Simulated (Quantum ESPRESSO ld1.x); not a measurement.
Question: This ld1.x (Quantum ESPRESSO 7.5) run is given with its output. Can the result be used, and if not, why?

```
 &input
    atom='Po',
    iswitch=1,
    rel=1,
    lsd=1,
    dft='PZ',
    config='[Hg] 6p5',
    verbosity='high',
    prefix='ld1',
    max_out_wfc=37,
    file_charge='ld1.rho',
 /
```

```
     Program LD1 v.7.5 starts

     Message from routine scf:
     warning: convergence not achieved
     --------------------------- All-electron run ----------------------------

     scalar relativistic calculation

     atomic number is 84.00
     dft =PZ   lsd =1 sic =0 latt =0  beta=0.20 tr2=1.0E-14
     Exchange-correlation= PZ
                           (   1   1   0   0   0   0   0)
     mesh =2131 r(mesh) = 100.40211 a.u. xmin = -8.00 dx = 0.00800
     1 Ry =  13.60569312 eV, c = 137.03599908

     n l     nl                  e(Ry)          e(Ha)          e(eV)
     1 0     1S 1( 1.00)   -6850.931082883   -3425.465541442 -93211.6659205
     2 0     2S 1( 1.00)   -1236.161300715    -618.080650357 -16818.8313080
     2 1     2P 1( 3.00)   -1054.493513546    -527.246756773 -14347.1151455
     3 0     3S 1( 1.00)    -299.623921955    -149.811960978  -4076.5911344
     3 1     3P 1( 3.00)    -247.928552885    -123.964276442  -3373.2398070
     4 0     4S 1( 1.00)     -69.253110610     -34.626555305   -942.2365708
     4 1     4P 1( 3.00)     -52.320018456     -26.160009228   -711.8501153
     3 2     3D 1( 5.00)    -196.809296127     -98.404648063  -2677.7268869
     5 0     5S 1( 1.00)     -12.167606445      -6.083803222   -165.5487193
     5 1     5P 1( 3.00)      -7.327589485      -3.663794742    -99.6969339
     4 2     4D 1( 5.00)     -33.234108752     -16.617054376   -452.1730849
     6 0     6S 1( 1.00)      -0.809151773      -0.404575886    -11.0090707
     5 2     5D 1( 5.00)      -1.969544415      -0.984772208    -26.7970169
     4 3     4F 1( 7.00)     -12.266808574      -6.133404287   -166.8984331
     6 1     6P 1( 3.00)      -0.011892814      -0.005946407     -0.1618100
     1 0     1S 2( 1.00)   -6850.930000517   -3425.465000258 -93211.6511941
     2 0     2S 2( 1.00)   -1236.160797095    -618.080398547 -16818.8244559
     2 1     2P 2( 3.00)   -1054.492754041    -527.246377021 -14347.1048119
     3 0     3S 2( 1.00)    -299.623268019    -149.811634010  -4076.5822372
     3 1     3P 2( 3.00)    -247.927835354    -123.963917677  -3373.2300445
     4 0     4S 2( 1.00)     -69.252079648     -34.626039824   -942.2225438
     4 1     4P 2( 3.00)     -52.318900781     -26.159450390   -711.8349086
     3 2     3D 2( 5.00)    -196.808641887     -98.404320943  -2677.7179855
     5 0     5S 2( 1.00)     -12.164792757      -6.082396379   -165.5104372
     5 1     5P 2( 3.00)      -7.324361609      -3.662180804    -99.6530164
     4 2     4D 2( 5.00)     -33.232877430     -16.616438715   -452.1563319
     6 0     6S 2( 1.00)      -0.780477145      -0.390238572    -10.6189325
     5 2     5D 2( 5.00)      -1.962060737      -0.981030369    -26.6951963
     4 3     4F 2( 7.00)     -12.265458014      -6.132729007   -166.8800578
     6 1     6P 2( 2.00)       0.017535784       0.008767892      0.2385865

     final scf error:  1.6E-03 reached in 201 iterations

     Etot =  -44365.848536 Ry,  -22182.924268 Ha, -603628.120319 eV
     Total magnetization:    1.00 Bohr mag.

     Ekin =   50508.450596 Ry,   25254.225298 Ha,  687202.478926 eV
     Encl = -111111.904455 Ry,  -55555.952227 Ha,-1511754.474320 eV
     Eh   =   17020.342074 Ry,    8510.171037 Ha,  231573.551107 eV
     Exc  =    -782.736751 Ry,    -391.368376 Ha,  -10649.676032 eV
```

Answer: No. The cycle did not converge: in the last iteration no bound solution was found for 6p down (the eigenvalue is printed as zero or positive). The species is Po- with 85 electrons. In a local or semilocal functional the extra electron of a negative ion sees its own charge, the potential lacks the -1/r tail, and the highest level tends to rise to zero. The printed total energy is meaningless.

Run time: the run behind this lasted 4.3 s of wall time on one thread (processor not recorded).
